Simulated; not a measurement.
Reactions of C₂H₁₀Si₃, SMILES `C=C([SiH3])[SiH2][SiH3]`.

Program: an electronic-structure code. Geometries: PBE0-D4/def2-TZVP. ΔE: electronic, gas phase. CCSD(T)/CBS is the MP2 limit (def2-TZVPP, def2-QZVPP) plus CCSD(T) − MP2 in def2-TZVPP, frozen cores. Elements past krypton have def2 core potentials. For Br, Ge, Sn outer-core shells are correlated without core-valence functions, which leaves a few kJ/mol of doubt a bond. Scalar relativity is left out up to krypton. Each species was taken in one conformer, which may not be the lowest.

Question: Order these by ΔE at CCSD(T)/CBS, lowest first. (Estimate.)
A. `C=C([SiH3])[SiH2][SiH3]` + `O[Si]Br` → `[SiH3]O[Si]Br` + `C=C[SiH2][SiH3]`
B. `C=C([SiH3])[SiH2][SiH3]` + `OB(O)Cl` → `OB(Cl)O[SiH3]` + `C=C[SiH2][SiH3]`
C. `C=C([SiH3])[SiH2][SiH3]` + `[SH][SnH3]` → `[SiH3][S][SnH3]` + `C=C[SiH2][SiH3]`
D. `C=C([SiH3])[SiH2][SiH3]` + `CCSS` → `CC[SiH2][SiH3]` + `C=C([SiH3])SS`
E. `C=C([SiH3])[SiH2][SiH3]` + `N[CH2][GeH3]` → `[SiH3]N[CH2][GeH3]` + `C=C([SiH3])[SiH3]`

Answer: A (-92.9 kJ/mol), B (-83.1 kJ/mol), C (-59.9 kJ/mol), E (-42.2 kJ/mol), D (+5.3 kJ/mol).

Largest T1 diagnostic: 0.013, for `C=C([SiH3])SS`.

Wall-clock times of runs on species here: PBE0-D4/def2-TZVP vibrational analysis (11 runs), 25 s to 4 min each. They ran on 2 to 4 threads of various Arm Neoverse and Intel Xeon processors (where recorded). Some shared hosts; development build.
